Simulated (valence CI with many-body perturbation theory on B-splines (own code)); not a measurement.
**Energy levels of Bh¹⁰⁰⁺**

Calculated by valence CI with perturbative core correlation (CI+MBPT): five valence electrons over a frozen Dirac-Fock core [He], a basis of 11 s, 11 p, 10 d, 8 f, 5 g, 2 h functions for each j, with the one-electron correlation potential Σ1, the two-electron term Σ2, the three-electron term Σ3, Breit, model QED; selected CI, second order for the rest, scaled by the run's own slope (own B-spline code, finite nucleus).

No measured spectrum was set against this ion. As an estimate, large intervals hold to a few tenths of a per cent, small ones and those within an open d or f shell to about a per cent. Among the levels kept, up to 5600 cm⁻¹ of a level comes from second order outside the variational space, and about a tenth of that is noise between levels of different J, which matters for small intervals.

Levels 91 to 109 of 109, with energies above the lowest level, (2s^2 2p1/2^2 2p3/2) J=3/2. "Leading %" is the weight of the configuration and term that name the level; weights of strongly mixed levels are sums over their largest components and can fall short, so below about 35 % the name and the second component can differ from the true leading terms, or belong to a minority configuration. In the jj column 3d3/2^4 stands for four electrons in 3d with j = 3/2. Lifetimes count E1, E2, E3, M1 and M2 decay at the calculated energies, and are blank where another channel may lead or the interval is too uncertain; long ones can be off by a factor of two.

```
No.  Configuration  Term     J  E (Ry)  Leading %  Lifetime      g                   Leading jj
 91     2s2.2p2.5d    2D   3/2  2278.5         44   1.65 fs  0.787   2s^2 2p1/2^2 5d3/2 (100 %)
 92     2s2.2p2.5d    2D   5/2  2287.4         38    617 as  1.189   2s^2 2p1/2^2 5d5/2 (100 %)
 93     2s2.2p2.5f   2F°   5/2  2288.2         43   1.19 fs  0.845   2s^2 2p1/2^2 5f5/2 (100 %)
 94     2s2.2p2.5f   2F°   7/2  2292.1         38   1.22 fs  1.132   2s^2 2p1/2^2 5f7/2 (100 %)
 95     2s2.2p2.5g    2G   7/2  2292.2         42   2.13 fs  0.877   2s^2 2p1/2^2 5g7/2 (100 %)
 96     2s2.2p2.5g    2G   9/2  2294.5         39   2.20 fs  1.100   2s^2 2p1/2^2 5g9/2 (100 %)
 97     2s2.2p2.6s    4P   1/2  2385.6         45   2.35 fs  1.991      2s^2 2p1/2^2 6s (100 %)
 98     2s2.2p2.6p   2P°   1/2  2387.1         48   2.89 fs  0.654   2s^2 2p1/2^2 6p1/2 (100 %)
 99     2s2.2p2.6p   2P°   3/2  2409.2         37   8.12 fs  1.326   2s^2 2p1/2^2 6p3/2 (100 %)
100     2s2.2p2.6d    2D   3/2  2410.2         44   2.55 fs  0.791   2s^2 2p1/2^2 6d3/2 (100 %)
101     2s2.2p2.6d    2D   5/2  2415.3         38   1.07 fs  1.193   2s^2 2p1/2^2 6d5/2 (100 %)
102     2s2.2p2.6f   2F°   5/2  2415.8         43   2.05 fs  0.849   2s^2 2p1/2^2 6f5/2 (100 %)
103     2s2.2p2.6f   2F°   7/2  2418.1         38   2.12 fs  1.135   2s^2 2p1/2^2 6f7/2 (100 %)
104     2s2.2p2.6g    2G   7/2  2418.1         42   3.63 fs  0.881   2s^2 2p1/2^2 6g7/2 (100 %)
105     2s2.2p2.6g    2G   9/2  2419.4         39   3.74 fs  1.104   2s^2 2p1/2^2 6g9/2 (100 %)
106     2s2.2p2.6h   2H°   9/2  2419.4         42   5.64 fs  0.901   2s^2 2p1/2^2 6h9/2 (100 %)
107     2s2.2p2.6h   2H°  11/2  2420.3         39   5.73 fs  1.084  2s^2 2p1/2^2 6h11/2 (100 %)
108     2s2.2p2.7s    4P   1/2  2474.0         45   3.39 fs  1.994      2s^2 2p1/2^2 7s (100 %)
109     2s2.2p2.7p   2P°   1/2  2474.9         48   4.17 fs  0.657   2s^2 2p1/2^2 7p1/2 (100 %)
```

The calculation behind this took 92 s (wall time) on one thread of Intel Xeon Platinum 8559C (Emerald Rapids). The host was shared with other jobs, which can slow a run.
